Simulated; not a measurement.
Question: Charge is removed step by step from the 5p3/2 level of the tantalum ion Ta+, starting from [Kr] 4d10 4f14 5s2 5p(1/2: 2, 3/2: 4) 5d3 6s1. Code: a radial shooting solver on a logarithmic mesh with Libxc functionals. Model: Dirac Kohn-Sham, LDA (Slater exchange, Perdew-Wang correlation), spin-unpolarised, spherical densities, finite nucleus; open shells fill j = l - 1/2 first; Fermi nuclear charge, rms radius 5.3507 fm. At the starting occupation the eigenvalue is -44.039 eV. Estimate the energy to remove one whole electron from this level, the eigenvalue at the end, and how far E(n) bends from a straight line.

Answer: Delta-SCF 50.411 eV; final eigenvalue -57.059 eV; the deviation from the straight line is -1.630 eV at 0.5 electron removed, the largest on the grid computed. Slater's transition state (half an electron removed) gives 50.343 eV. Integrating minus the eigenvalue over the occupation (Janak's theorem) gives 50.411 eV. The mean slope of the eigenvalue, de/dn, is 13.0 eV per electron.

Timing: 11 timed runs behind this took 0.16 to 0.17 s of wall time each (median 0.16 s), on one thread (processor not recorded).
